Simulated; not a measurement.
Computed order of ionisation of tennessine. At each step one electron was removed from each of the four highest sub-shells of the ion before, moves of one valence electron (up to charge 6) and the configuration listed by NIST were tried, and the lowest configuration was kept. Calculated with a radial shooting solver on a logarithmic mesh with Libxc functionals: Dirac Kohn-Sham, relativistic LDA (MacDonald-Vosko exchange, VWN5 correlation), spin-unpolarised, spherical densities, finite nucleus; Fermi nuclear charge, rms radius of each element as measured or else 0.836 A^(1/3) + 0.57 fm. Sub-shells are occupied by j as written (lower j first in brackets).

species                  lowest configuration found  margin to the next tried (eV)  IE (eV)
Ts14+                  [Rn] 5f14 6d(3/2: 3, 5/2: 0)                         62.102   249.60
Ts15+                  [Rn] 5f14 6d(3/2: 2, 5/2: 0)                         63.037   269.68
Ts16+                  [Rn] 5f14 6d(3/2: 1, 5/2: 0)                         63.975   290.06
Ts17+                                     [Rn] 5f14                         64.922   376.61
Ts18+                  [Hg] 5f14 6p(1/2: 2, 3/2: 3)                         69.440   399.55
Ts19+                  [Hg] 5f14 6p(1/2: 2, 3/2: 2)                         72.729   422.72
Ts20+                  [Hg] 5f14 6p(1/2: 2, 3/2: 1)                         76.151   446.09
Ts21+                  [Hg] 5f14 6p(1/2: 2, 3/2: 0)                         79.728   553.09
Ts22+    [Hg] 5f(5/2: 6, 7/2: 7) 6p(1/2: 2, 3/2: 0)                          3.567   587.21
Ts23+    [Hg] 5f(5/2: 6, 7/2: 7) 6p(1/2: 1, 3/2: 0)                          1.207   615.34
Ts24+                       [Hg] 5f(5/2: 6, 7/2: 7)                          4.054   650.70
Ts25+                       [Hg] 5f(5/2: 6, 7/2: 6)                         10.627   687.45
Ts26+                       [Hg] 5f(5/2: 6, 7/2: 5)                         10.873   724.76
Ts27+                       [Hg] 5f(5/2: 6, 7/2: 4)                         11.121   762.61

Spin polarisation and multiplet splitting are left out, so open shells lie too high by an amount that depends on their filling.

Timing: 15 timed runs behind this took 0.21 to 0.27 s of wall time each (median 0.25 s), on one thread (processor not recorded).
